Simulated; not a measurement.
Am58+, 37 electrons, occupied as [Kr] 4d1 (the NIST ground configuration).

All-electron calculation, scalar-relativistic Kohn-Sham, r2SCAN, spin-polarised, spherical densities, finite nucleus; open shells are filled with parallel spins first (spin-orbit coupling, left out, can overturn this in heavy ions); meta-GGA in the generalised Kohn-Sham scheme; Fermi nuclear charge, rms radius 5.9048 fm. Program: a radial shooting solver on a logarithmic mesh with Libxc functionals.

Energy parts (eV):
| part | energy |
|---|---|
| total | -753442.96 |
| kinetic | 910555.05 |
| electron-nucleus | -1787865.75 |
| Hartree | 133802.57 |
| exchange-correlation | -9934.83 |

Orbitals (lengths in bohr, moments of r in powers of bohr; r(90%) holds 90 % of the orbital's charge):
| orbital | occ. | eigenvalue (eV) | r(90%) | <r> |
|---|---|---|---|---|
| 1s up | 1 | -128861.5 | 0.0242 | 0.01301 |
| 1s down | 1 | -128861.5 | 0.0242 | 0.01301 |
| 2s up | 1 | -27113.30 | 0.0853 | 0.05453 |
| 2s down | 1 | -27110.79 | 0.0853 | 0.05453 |
| 2p up | 3 | -22868.68 | 0.0839 | 0.05125 |
| 2p down | 3 | -22866.55 | 0.0839 | 0.05124 |
| 3s up | 1 | -9270.057 | 0.204 | 0.1390 |
| 3s down | 1 | -9269.244 | 0.204 | 0.1390 |
| 3p up | 3 | -8084.854 | 0.214 | 0.1432 |
| 3p down | 3 | -8083.826 | 0.214 | 0.1432 |
| 3d up | 5 | -7137.041 | 0.200 | 0.1300 |
| 3d down | 5 | -7135.080 | 0.200 | 0.1300 |
| 4s up | 1 | -4385.846 | 0.394 | 0.2786 |
| 4s down | 1 | -4379.677 | 0.394 | 0.2786 |
| 4p up | 3 | -3948.388 | 0.417 | 0.2923 |
| 4p down | 3 | -3942.324 | 0.417 | 0.2924 |
| 4d up | 1 | -3568.019 | 0.420 | 0.2895 |
| 4d down | 0 | -3561.828 | 0.420 | 0.2895 |

The highest occupied level is 4d up at -3568.0 eV. The spin density at the nucleus is -40.60 e/bohr^3 (1s -3.00, 2s -70.04, 3s 18.80, 4s 13.64). The density falls to 0.001 e/bohr^3 at r = 0.78 bohr. Spin moment in Bohr magnetons: 1.

Time and hardware: the calculation behind this needed 0.17 s on one thread (processor not recorded).
